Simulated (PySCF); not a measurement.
HSe, charge -1, singlet, at a GFN2-xTB geometry (a state made from the parent by changing its charge); DF-HF/aug-pcseg-1 (PySCF).

PySCF was given this input:
```python
from pyscf import gto, scf

mol = gto.M(
    atom='''
Se   -0.00000000   -0.00000000   -0.03928507
H     0.00000000    0.00000000    1.33569224
''',
    basis='aug-pcseg-1',
    charge=-1,
    verbose=4,
)

mf = scf.RHF(mol)
mf = mf.density_fit(auxbasis='def2-universal-jkfit')
mf.kernel()
mf.analyze()
```

Question: What does PySCF print? Leave out banner, timings and long lists.

Answer: 
```
PySCF version 2.14.0

[INPUT] verbose = 4
[INPUT] num. atoms = 2
[INPUT] num. electrons = 36
[INPUT] charge = -1
[INPUT] spin (= nelec alpha-beta = 2S) = 0
[INPUT] symmetry False subgroup None
[INPUT] Mole.unit = angstrom
[INPUT] Symbol           X                Y                Z      unit          X                Y                Z       unit  Magmom
[INPUT]  1 Se     0.000000000000   0.000000000000  -0.039285070000 AA    0.000000000000   0.000000000000  -0.074238023084 Bohr   0.0
[INPUT]  2 H      0.000000000000   0.000000000000   1.335692240000 AA    0.000000000000   0.000000000000   2.524092520307 Bohr   0.0

nuclear repulsion = 13.0853251471328
number of shells = 5
number of NR pGTOs = 102
number of NR cGTOs = 45
basis = aug-pcseg-1
ecp = {}

******** <class 'pyscf.df.df_jk.DFRHF'> ********
method = DFRHF
initial guess = minao
damping factor = 0
level_shift factor = 0
DIIS = <class 'pyscf.scf.diis.CDIIS'>
diis_start_cycle = 1
diis_space = 8
diis_damp = 0
SCF conv_tol = 1e-09
SCF conv_tol_grad = None
SCF max_cycles = 50
direct_scf = False
Set gradient conv threshold to 3.16228e-05
Initial guess from minao.
******** <class 'pyscf.df.df.DF'> ********
auxbasis = def2-universal-jkfit
init E= -2398.98517607406
  HOMO = -0.283040061772342  LUMO = 0.0278573526072252  gap/eV = 8.45995
cycle= 1 E= -2400.10668980659  delta_E= -1.12  |g|= 0.28  |ddm|= 1.45
  HOMO = -0.0296100031403432  LUMO = 0.154874189287402  gap/eV = 5.02007
cycle= 2 E= -2400.13949113925  delta_E= -0.0328  |g|= 0.132  |ddm|= 0.823
  HOMO = -0.0826257490580922  LUMO = 0.155031132245526  gap/eV = 6.46697
cycle= 3 E= -2400.1439089353  delta_E= -0.00442  |g|= 0.016  |ddm|= 0.23
  HOMO = -0.0902538938089719  LUMO = 0.154078884548774  gap/eV = 6.64863
cycle= 4 E= -2400.1441228699  delta_E= -0.000214  |g|= 0.00442  |ddm|= 0.0524
  HOMO = -0.0910061784497937  LUMO = 0.15365194323422  gap/eV = 6.65749
cycle= 5 E= -2400.14414545352  delta_E= -2.26e-05  |g|= 0.000705  |ddm|= 0.0191
  HOMO = -0.0910299168312315  LUMO = 0.153609152909194  gap/eV = 6.65697
cycle= 6 E= -2400.1441460731  delta_E= -6.2e-07  |g|= 8.86e-05  |ddm|= 0.0032
  HOMO = -0.0910280169325639  LUMO = 0.15360707824177  gap/eV = 6.65686
cycle= 7 E= -2400.14414608171  delta_E= -8.6e-09  |g|= 2.32e-05  |ddm|= 0.000429
  HOMO = -0.0910229164633628  LUMO = 0.153609068884561  gap/eV = 6.65678
cycle= 8 E= -2400.14414608225  delta_E= -5.36e-10  |g|= 7.83e-06  |ddm|= 8.88e-05
  HOMO = -0.0910231785120545  LUMO = 0.1536090809271  gap/eV = 6.65678
Extra cycle  E= -2400.14414608231  delta_E= -6.23e-11  |g|= 3.42e-06  |ddm|= 1.86e-05
converged SCF energy = -2400.14414608231
**** SCF Summaries ****
Total Energy =                       -2400.144146082307543
Nuclear Repulsion Energy =              13.085325147132792
One-electron Energy =                -3380.071525056100654
Two-electron Energy =                  966.842053826660504
Two-electron Coulomb Energy =         1052.825357828142160
DFT Exchange-Correlation Energy =      -85.983304001481656
HOMO-LUMO gap [eV] =                     6.656782844543621
**** MO energy ****
MO #1   energy= -460.469537805107  occ= 2
MO #2   energy= -60.3056187252463  occ= 2
MO #3   energy= -53.9511564015567  occ= 2
MO #4   energy= -53.9504290894911  occ= 2
MO #5   energy= -53.950429089491   occ= 2
MO #6   energy= -8.60870542217609  occ= 2
MO #7   energy= -6.37191205383289  occ= 2
MO #8   energy= -6.36497585680716  occ= 2
MO #9   energy= -6.36497585680715  occ= 2
MO #10  energy= -2.36371567273947  occ= 2
MO #11  energy= -2.35894576817586  occ= 2
MO #12  energy= -2.35894576817581  occ= 2
MO #13  energy= -2.35177090323307  occ= 2
MO #14  energy= -2.35177090323305  occ= 2
MO #15  energy= -0.631667720299245 occ= 2
MO #16  energy= -0.257112038501363 occ= 2
MO #17  energy= -0.0910231785120566 occ= 2
MO #18  energy= -0.0910231785120545 occ= 2
MO #19  energy= 0.1536090809271    occ= 0
MO #20  energy= 0.242318378276162  occ= 0
MO #21  energy= 0.259491529795314  occ= 0
MO #22  energy= 0.259491529795325  occ= 0
MO #23  energy= 0.315561322204507  occ= 0
MO #24  energy= 0.35219262263081   occ= 0
MO #25  energy= 0.402806530205478  occ= 0
MO #26  energy= 0.402806530205496  occ= 0
 ** Mulliken pop on meta-lowdin orthogonal AOs  **
 ** Mulliken pop  **
 ** Mulliken atomic charges  **
charge of    0Se =     -0.97894
charge of    1H =     -0.02106

WARN: System has nonzero charge -1; the dipole moment is origin-dependent.
Location of origin: [0. 0. 0.]

Dipole moment(X, Y, Z, Debye): -0.00000,  0.00000,  0.43930
```
